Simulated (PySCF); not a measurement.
# NQR parameters of Au(NCMe)(OH) (CC#[N]->[Au][OH], C$_{2}$H$_{4}$AuNO)

Geometry:
| atom | x (Å) | y (Å) | z (Å) |
| --- | --- | --- | --- |
| Au1 | 0.031 | 0.017 | -2.251 |
| N2 | 0.000 | 0.074 | -0.290 |
| C3 | -0.020 | 0.092 | 0.863 |
| C4 | -0.055 | 0.114 | 2.309 |
| H5 | -0.622 | 0.990 | 2.656 |
| H6 | 0.967 | 0.168 | 2.713 |
| H7 | -0.541 | -0.797 | 2.686 |
| O8 | 0.020 | 0.057 | -4.191 |
| H9 | 0.354 | -0.785 | -4.522 |

[PySCF 2.14.0: field gradients with picture change; PBE0/pcSseg-1 (x2c-TZVPall-2c with s functions decontracted on Au), spin–orbit X2C-1e with SNSO screening, no solvent, finite nuclei, structure from PBE0-D3(BJ)/def2-SVP]

Quadrupole moments (barn): 197Au 0.547, 17O -0.02558, 14N 0.02044. Density functionals give field gradients at transition metals only roughly, most of all for d10 centres.

**Question.** Give Vzz, the asymmetry η and eQq/h.

**Answer.** 
```json
{"nucleus": "197Au", "atoms": "Au1", "Vzz (au)": "-5.447", "η": "0.27", "eQq/h (MHz)": "-700.1"}
{"nucleus": "17O", "atoms": "O8", "Vzz (au)": "-1.529", "η": "0.80", "eQq/h (MHz)": "9.19"}
{"nucleus": "14N", "atoms": "N2", "Vzz (au)": "-0.448", "η": "0.01", "eQq/h (MHz)": "-2.15"}
```

**Question.** Where would the pure NQR of 197Au at Au1 lie?

**Answer.** I = 3/2: ν = ½|eQq/h|(1 + η²/3)^½ = 354 MHz, an estimate for the free molecule; solids mostly lie some per cent lower.

**Question.** What do the heavy atoms' gradients become without picture change?

**Answer.** 
```json
{"atoms": "Au1", "with picture change": "-5.447", "without": "-8.745"}
```

Vzz in au. Without picture change the untransformed operator acts on decoupled orbitals, whose amplitude near the nucleus is too large.

The PySCF run behind this (9 atoms in its input) took 2.3 min on one thread of Intel Xeon 6975P-C, with a peak memory of 1.4 GiB. The host was shared with other jobs, which can slow a run.
